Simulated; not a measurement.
# Nudged elastic band run: F2GeH2

The input (input.yaml):

```yaml
crystal:
  periodic: [false, false, false]
  atoms:
    - { symbol: Ge, position_ang: [0.293958, -0.05673, 0.111513] }
    - { symbol: F, position_ang: [0.328053, -0.012448, 1.847004] }
    - { symbol: H, position_ang: [1.737003, 0.063666, -0.390111] }
    - { symbol: F, position_ang: [-0.558648, 1.378126, -0.367523] }
    - { symbol: H, position_ang: [-0.545664, -1.266514, -0.312982] }
basis:
  gaussian: { orbitals: def2-SVP }
hamiltonian:
  xc: b3lyp
  dispersion: d4
neb:
  order_check: false
  images: 5
  f_tol: 0.05
  max_iterations: 60
  spring: 0.5
  final_atoms:
    - { symbol: Ge, position_ang: [0.38640553, -0.64016937, -0.80240288] }
    - { symbol: F, position_ang: [1.12326851, 0.00309348, 1.29617295] }
    - { symbol: H, position_ang: [0.70482435, 0.7967346, 0.94768724] }
    - { symbol: F, position_ang: [-0.00501923, 1.13183367, -0.45838554] }
    - { symbol: H, position_ang: [-0.95477717, -1.18539238, -0.09517077] }
  initial_path:
    images:
      - { positions_ang: [[0.293958, -0.05673, 0.111513], [0.328053, -0.012448, 1.847004], [1.737003, 0.063666, -0.390111], [-0.558648, 1.378126, -0.367523], [-0.545664, -1.266514, -0.312982]] }
      - { positions_ang: [[0.19609342, -0.03785569, 0.07417531], [0.57711748, -0.00829425, 1.74527184], [1.72387926, 0.04276319, -0.11803259], [-0.63604826, 1.37556884, -0.43196584], [-0.6063399, -1.26608209, -0.38154773]] }
      - { positions_ang: [[0.09822884, -0.01898138, 0.03683763], [0.82618196, -0.00414049, 1.64353969], [1.71075553, 0.02186038, 0.15404582], [-0.71344851, 1.37301168, -0.49640867], [-0.66701581, -1.26565019, -0.45011346]] }
      - { positions_ang: [[0.00036425, -0.00010707, -0.00050006], [1.07524644, 1.326e-05, 1.54180753], [1.69763179, 0.00095758, 0.42612423], [-0.79084877, 1.37045452, -0.56085151], [-0.72769171, -1.26521828, -0.51867919]] }
      - { positions_ang: [[0.12904468, -0.21346117, -0.267801], [1.0912538, 0.00104, 1.45992934], [1.36669598, 0.26621658, 0.59997857], [-0.52890559, 1.29091424, -0.52669618], [-0.80338687, -1.23860965, -0.37750972]] }
      - { positions_ang: [[0.25772511, -0.42681527, -0.53510194], [1.10726116, 0.00206674, 1.37805114], [1.03576016, 0.53147559, 0.7738329], [-0.26696241, 1.21137395, -0.49254086], [-0.87908202, -1.21200102, -0.23634025]] }
      - { positions_ang: [[0.38640553, -0.64016937, -0.80240288], [1.12326851, 0.00309348, 1.29617295], [0.70482435, 0.7967346, 0.94768724], [-0.00501923, 1.13183367, -0.45838554], [-0.95477717, -1.18539238, -0.09517077]] }
```

Launched with:

```bash
$ dft run input.yaml --threads 2 --pin off --max-ram 3072MiB --backend cpu --events-out ev --progress --plain --runs-dir out
```

Output, in part (warnings, iteration lines, the closing report on the highest movable image, with atoms numbered from 0):

```
NEB end point (image 0): max|allowed force component| = 2.180e-2 eV/Å (the criterion of neb.relax_end_points is 1.000e-2)
NEB end point (image 6): max|allowed force component| = 1.858e-2 eV/Å (the criterion of neb.relax_end_points is 1.000e-2)
NEB iter   1: max|band force component| = 1.077e1 eV/Å  barrier→ = 4.0129 eV  barrier← = 2.7483 eV  Δτ_max = 0.1983 Å  (169 SCF iters)
NEB iter   2: max|band force component| = 2.047e0 eV/Å  barrier→ = 2.8169 eV  barrier← = 1.5522 eV  Δτ_max = 0.1928 Å  (153 SCF iters)
NEB iter   3: max|band force component| = 1.430e0 eV/Å  barrier→ = 2.4062 eV  barrier← = 1.1416 eV  Δτ_max = 0.1942 Å  (141 SCF iters)
NEB iter   4: max|band force component| = 1.240e0 eV/Å  barrier→ = 2.4917 eV  barrier← = 1.2271 eV  Δτ_max = 0.1992 Å  (141 SCF iters)
NEB iter   5: max|band force component| = 1.798e0 eV/Å  barrier→ = 2.8056 eV  barrier← = 1.5409 eV  Δτ_max = 0.1031 Å  (147 SCF iters)
NEB iter   6: max|band force component| = 1.389e0 eV/Å  barrier→ = 2.4637 eV  barrier← = 1.1991 eV  Δτ_max = 0.1036 Å  (140 SCF iters)
NEB iter   7: max|band force component| = 1.856e0 eV/Å  barrier→ = 2.2136 eV  barrier← = 0.9490 eV  Δτ_max = 0.0493 Å  (137 SCF iters)
NEB iter   8: max|band force component| = 9.232e-1 eV/Å  barrier→ = 2.2765 eV  barrier← = 1.0119 eV  Δτ_max = 0.0988 Å  (133 SCF iters)
NEB iter   9: max|band force component| = 1.413e0 eV/Å  barrier→ = 2.4729 eV  barrier← = 1.2083 eV  Δτ_max = 0.0498 Å  (139 SCF iters)
NEB iter  10: max|band force component| = 9.966e-1 eV/Å  barrier→ = 2.5036 eV  barrier← = 1.2389 eV  CI = image 2  Δτ_max = 0.0997 Å  (134 SCF iters)
NEB iter  11: max|band force component| = 3.053e-1 eV/Å  barrier→ = 2.5771 eV  barrier← = 1.3125 eV  CI = image 2  Δτ_max = 0.0253 Å  (135 SCF iters)
NEB iter  12: max|band force component| = 1.509e-1 eV/Å  barrier→ = 2.5754 eV  barrier← = 1.3108 eV  CI = image 2  Δτ_max = 0.0190 Å  (133 SCF iters)
NEB iter  13: max|band force component| = 2.942e-2 eV/Å  barrier→ = 2.5751 eV  barrier← = 1.3105 eV  CI = image 2  Δτ_max = 0.0000 Å  (249 SCF iters)
Total energy: -61973.54536620 eV, -2277.4857850300 hartree
Atom 0 at     0.238775    -0.085181    -0.339685 Å, force    -0.015940     0.023646     0.017836 eV/Å
Atom 1 at     0.943544     0.005065     1.538672 Å, force     0.002150    -0.007684    -0.025911 eV/Å
Atom 2 at     1.664064     0.068892     0.451968 Å, force    -0.026484    -0.001630     0.003285 eV/Å
Atom 3 at    -0.764439     1.342744    -0.447605 Å, force     0.021722    -0.024892    -0.002137 eV/Å
Atom 4 at    -0.827241    -1.225420    -0.315448 Å, force     0.018552     0.010560     0.006926 eV/Å
Dipole moment:     0.190683    -0.345419    -0.320174 e Å
```

The run converged. Neighbouring images differ by up to 1.7 eV, so the band resolves the path poorly. Another band between the same ends (5 images) ends at a top of the same energy, where a vibrational analysis finds 1 clearly imaginary mode. The orbitals stay closed-shell, which can raise the energy where a bond breaks towards radicals; this wasn't checked here.

Final band (atoms are numbered from 1 in the order of the input):

```json
{"image": "0", "path coordinate (Å)": "0.00", "energy (eV)": "0.00", "Ge1–H3 (Å)": "1.53", "F2–H3 (Å)": "2.64"}
{"image": "1", "path coordinate (Å)": "0.63", "energy (eV)": "0.85", "Ge1–H3 (Å)": "1.52", "F2–H3 (Å)": "1.99"}
{"image": "2", "path coordinate (Å)": "1.26", "energy (eV)": "2.58", "Ge1–H3 (Å)": "1.64", "F2–H3 (Å)": "1.31"}
{"image": "3", "path coordinate (Å)": "1.89", "energy (eV)": "1.65", "Ge1–H3 (Å)": "2.31", "F2–H3 (Å)": "0.94"}
{"image": "4", "path coordinate (Å)": "2.52", "energy (eV)": "1.54", "Ge1–H3 (Å)": "2.78", "F2–H3 (Å)": "0.93"}
{"image": "5", "path coordinate (Å)": "3.14", "energy (eV)": "1.43", "Ge1–H3 (Å)": "2.68", "F2–H3 (Å)": "0.93"}
{"image": "6", "path coordinate (Å)": "3.76", "energy (eV)": "1.26", "Ge1–H3 (Å)": "2.29", "F2–H3 (Å)": "0.96"}
```

The run took 79 s on 2 threads of Arm Neoverse V1 (shared host), peak memory 0.14 GiB.
